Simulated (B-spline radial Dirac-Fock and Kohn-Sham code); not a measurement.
# Core and valence levels of Db¹⁰⁰⁺

System: dubnium as Db¹⁰⁰⁺, configuration 1s2 2s2 2p1 (predicted ground configuration); nuclear rms radius 5.9599 fm (A = 268).

These are calculated numbers from a radial finite-basis atomic code; the model is Dirac-Fock ΔSCF + Breit + QED. Electron correlation is not included. Energies are counted from the vacuum level.

All terms are in eV, carry their sign (relaxation lowers the binding energy) and add up to the binding energy; ⟨r⟩ is the mean radius of the orbital in the initial state.

```
subshell  −ε (Koopmans)  relaxation    Gaunt  retardation  self-energy  vacuum polarisation  binding energy  ⟨r⟩ (bohr)
       K       177076.7      -12.94  -624.44        17.77      -608.75               188.49        176036.8       0.011
      L1        45060.5       -1.09   -83.02         7.06      -117.72                35.97         44901.7       0.044
    L2,3        39248.4       -0.96   -87.23        22.52       -16.94                 2.34         39168.1       0.046
```

For the deepest level, K (1s), the Breit terms make up -0.345 % of the binding energy, QED -0.239 % and orbital relaxation -0.007 %.

Going to the tabulated ground configuration of the next ion removes an electron from L2,3 (2p), computed at 39168.1 eV. NIST lists 44500 ± 500 eV as the ionisation energy of this species (theoretical), +5331.91 eV from the computed value. Where a p, d or f shell is open in either ion the computed value averages over both j values and all terms, while the table refers to the lowest levels; that difference holds spin-orbit splitting (largest in heavy or highly charged ions), term energies where several electrons share open shells, and correlation, and it can reach 10 % or more.
